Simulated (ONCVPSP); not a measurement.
## PBEsol ONCV dataset for mercury, fully relativistic all-electron reference.

Input for ONCVPSP 4.0.1:

```
# ATOM AND REFERENCE CONFIGURATION
# atsym  z   nc   nv     iexc    psfile
  Hg 80.00   11    3  -116133      upf
#
#   n    l    f
    1    0    2.00
    2    0    2.00
    2    1    6.00
    3    0    2.00
    3    1    6.00
    3    2   10.00
    4    0    2.00
    4    1    6.00
    4    2   10.00
    5    0    2.00
    5    1    6.00
    4    3   14.00
    5    2   10.00
    6    0    1.00
#
# PSEUDOPOTENTIAL AND OPTIMIZATION
# lmax
    3
#
#   l,   rc,      ep,       ncon, nbas, qcut
    0    1.70    0.00    4    7    4.40
    1    1.95    0.02    4    7    3.70
    2    1.80    0.00    3    7    8.10
    3    0.75    0.00    4    9   23.10
#
# LOCAL POTENTIAL
# lloc, lpopt,  rc(5),   dvloc0
    4    5    0.60    2.00
#
# VANDERBILT-KLEINMAN-BYLANDER PROJECTORs
# l, nproj, debl
    0    2    3.70
    1    2    2.70
    2    2    2.80
    3    1    3.60
#
# MODEL CORE CHARGE
# icmod, fcfact, rcfact
    3    4.50    1.65
#
# LOG DERIVATIVE ANALYSIS
# epsh1, epsh2, depsh
   -5.00    5.00    0.04
#
# OUTPUT GRID
# rlmax, drl
    6.00    0.01
#
# TEST CONFIGURATIONS
# ncnf
    4
# nvcnf
#   n    l    f
    3
    4    3   14.00
    5    2   10.00
    6    0    2.00
#
    3
    4    3   14.00
    5    2   10.00
    6    0    0.00
#
    3
    4    3   14.00
    5    2    9.00
    6    0    0.00
#
    4
    4    3   14.00
    5    2   10.00
    6    0    0.00
    6    1    2.00
#
```

Command:

```bash
oncvpspr.x < Hg.dat > Hg.out
```

Resulting log (shortened: citation, most of the input echo, consistency checks and plot data are left out):

```
ONCVPSP  (Optimized Norm-Conservinng Vanderbilt PSeudopotential)
relativistic version 4.0.1

#   n    l    f        energy (Ha)
    1    0    2.00    -3.0512378D+03
    2    0    2.00    -5.4060788D+02
    2    1    6.00    -4.4709929D+02    -5.1865109D+02
    3    0    2.00    -1.2851874D+02
    3    1    6.00    -1.0279660D+02    -1.1864399D+02
    3    2   10.00    -8.3074522D+01    -8.6470359D+01
    4    0    2.00    -2.8502550D+01
    4    1    6.00    -2.0443143D+01    -2.4273258D+01
    4    2   10.00    -1.2823759D+01    -1.3537682D+01
    5    0    2.00    -4.6680956D+00
    5    1    6.00    -2.5989382D+00    -3.2724064D+00
    4    3   14.00    -3.7803125D+00    -3.9344156D+00
    5    2   10.00    -6.6689570D-01    -7.3592127D-01
    6    0    1.00    -5.4272065D-01

Reference configufation results
  iterations    23
  all-electron total energy (Ha)   -1.96563664D+04

Begin loop to  construct optimized pseudo wave functions
and semi-local pseudopoentials for all angular momenta

   Wellstate for l =  0  n =  8 kap= -1
     eigenvalue =   3.1573
     asymptotic potential =   3.6573
     half-point radius =  3.1652

Calculating optimized projector #   1

 for l=   0

    Fraction of norm inside rc  0.153995
    Optimizing pswf for qcut=   4.41 a_B^-1,  ecut=   9.71 Ha

optimize: ERROR ps0norm > uunorm, code will stop
```

The run stopped because the continuity conditions at rc already need more norm inside rc than the all-electron wave has, so norm conservation cannot be met.

The run took about 0.24 s on one core of a shared server CPU.
